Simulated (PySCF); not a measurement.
Results of a calculation; reference values are marked as such.
CH9GeSi2

The system: CH9GeSi2, a small molecule (built as: Ge site whose three back bonds go to SiH3, SiH3, CH3); neutral, doublet. The structure, one conformer, was relaxed in the gas phase by PBE0-D3(BJ)/def2-SVP. No frequency run checks that it is a minimum.

SMILES: [CH3][Ge]([SiH3])[SiH3]

```
atom   x (Å)   y (Å)   z (Å)
 Ge1   0.200  -0.167  -0.594
 Si2  -1.166  -1.870   0.351
 Si3  -0.782   2.001  -0.595
  C4   2.025  -0.166   0.146
  H5  -2.525  -1.820  -0.271
  H6  -1.318  -1.721   1.835
  H7  -0.557  -3.210   0.084
  H8  -0.878   2.585   0.782
  H9  -2.159   1.918  -1.171
 H10   0.041   2.928  -1.433
 H11   1.999   0.115   1.211
 H12   2.654   0.557  -0.393
 H13   2.476  -1.165   0.056
```

EPR values by unrestricted B3LYP, IGLO-III on C Si, def2-TZVP-core on Ge, pcH-1 on H (-core: s and p functions uncontracted, three tight s functions added).

Q: Predict g and the largest hyperfine couplings. Where does the spin sit?

A: g = 2.0020, 2.0236, 2.0335. The spin sits on Ge1 (87 %, bonded to 1 C + 2 Si) by Mulliken populations.
| atom | isotope | isotropic (MHz) | dipolar, principal values (MHz) |
| --- | --- | --- | --- |
| Ge1 | 73Ge | -126.6 | -65.5, 32.7, 32.8 |
| H6 | 1H | 70.2 | -2.3, -0.2, 2.5 |
| H8 | 1H | 69.6 | -2.3, -0.2, 2.5 |
| H11 | 1H | 61.3 | -3.8, 0.8, 2.9 |
| Si2 | 29Si | -21.5 | -8.3, 2.6, 5.7 |
| Si3 | 29Si | -21.5 | -8.3, 2.6, 5.6 |

Q: How do the isotropic couplings move with BHandHLYP?

A: Ge1 -126.6 to -144.3 MHz, H6 70.2 to 67.3 MHz, H8 69.6 to 66.7 MHz, H11 61.3 to 59.6 MHz.

Hyperfine couplings lack scalar relativity, which matters from Cu on.

Run times: of two timed runs behind this (inputs of 13 atoms), the shorter took 67 s of wall time and the longer 74 s, on one thread of AMD EPYC 9R45. The hosts were shared with other jobs.
